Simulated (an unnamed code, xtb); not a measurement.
Highest harmonic wavenumber: GFN2-xTB against PBE0 for 8 period-4 main-group species (cm⁻¹; each level at its own relaxed geometries; xtb for GFN2-xTB; the unnamed code for the rest; where no basis is named, def2-TZVP; DFT functionals carry a dispersion term only where D3 is named).

```csv
species,quantity,GFN2-xTB
"[GaBr2]+, singlet",highest mode,347
"GeOCl2, singlet",highest mode,916
"GaF3, singlet",highest mode,501
"[F3Ge]+, singlet",highest mode,576
"GaBr3, singlet",highest mode,318
"SiBr2, singlet",highest mode,364
"[Br3Ge]+, singlet",highest mode,311
"GaFCl2, singlet",highest mode,449
```

Problem. In which direction, and by how much, should these GFN2-xTB values differ from PBE0?

Solution. Over these rows GFN2-xTB lies above PBE0 in 0 and below it in 8. Mean signed difference -153.1 cm⁻¹ (median -107.8), mean absolute 153.1 cm⁻¹. Range: -327 ([F3Ge]+, singlet) to -34 (GaBr3, singlet); nearest: GaBr3, singlet.

```csv
species,quantity,GFN2-xTB,PBE,PBE0,GFN2-xTB − PBE0
"[GaBr2]+, singlet",highest mode,347,451,470,-123
"GeOCl2, singlet",highest mode,916,948,1006,-90
"GaF3, singlet",highest mode,501,712,754,-253
"[F3Ge]+, singlet",highest mode,576,845,903,-327
"GaBr3, singlet",highest mode,318,335,352,-34
"SiBr2, singlet",highest mode,364,389,407,-43
"[Br3Ge]+, singlet",highest mode,311,382,404,-93
"GaFCl2, singlet",highest mode,449,673,713,-263
```

Modes are matched by rank, not by symmetry. PBE0 is itself an approximate functional, so these are differences between two approximations. How the rows were picked: each rests on the lowest structure that PBE0 found for a species, here main-group singlets alone with hydrogen on one element at most, and only if it has the bonds drawn (isomer and cluster sets apart). 16 such values of this class stand on points that pass the checks (modes over 15 cm⁻¹, clear bonding, no singlet with degenerate open orbitals and, where defined, T1 under 0.022 for singlets or 0.03 for open shells and <S²> within 0.1 of the pure value); species with a large T1 in CCSD(T) are not taken. For 16 of them GFN2-xTB reaches like points (same bonds, angles within 12°, torsions within 30°, angle sums at three-coordinate atoms within 8°) that pass too. These 8, one a species, are a random draw from those not tabulated elsewhere. Differences are taken before rounding.
